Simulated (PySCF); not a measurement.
How methods differ on the excitation energy of Rn²⁺

Rn²⁺ [Xe] 4f14 5d10 6s2 6p4 (3P) → Rn²⁺ [Xe] 4f14 5d10 6s1 6p4 6d1 (high-spin determinant), as a difference of total energies. All numbers are calculated (PySCF 2.14, scalar relativity through the core potential, in aug-cc-pVTZ-PP with one added diffuse shell each of d, f type with ECP60MDF (6s5p5d3f, 67 functions)). Correlated levels: valence: 5s2 5p6 5d10 frozen. The calculations carry no spin-orbit coupling.

```csv
method,excitation energy (eV)
UHF,27.436
LDA,28.806
PBE,28.234
PBE0,28.284
r2SCAN,28.296
MN15,29.162
M06-L,28.349
CAM-B3LYP,28.735
wB97X-V,28.796
MP2 (valence),27.482
SCS-MP2 (valence),27.560
```

**Question.** How much does correlation contribute at MP2 (valence)?

**Answer.** 27.482 − (27.436) = 0.046 eV, measured against UHF.

Spin-orbit coupling is strong in these open shells (close to jj coupling). The scalar numbers leave it out and a first-order estimate fails, so it can dominate the gap to the real levels.

The promoted electron is Rydberg-like, and one or two diffuse shells describe it only roughly, which tends to raise the upper state.

One determinant can mix LS terms or lose the atom's symmetry, so its energy needn't be that of a pure term.
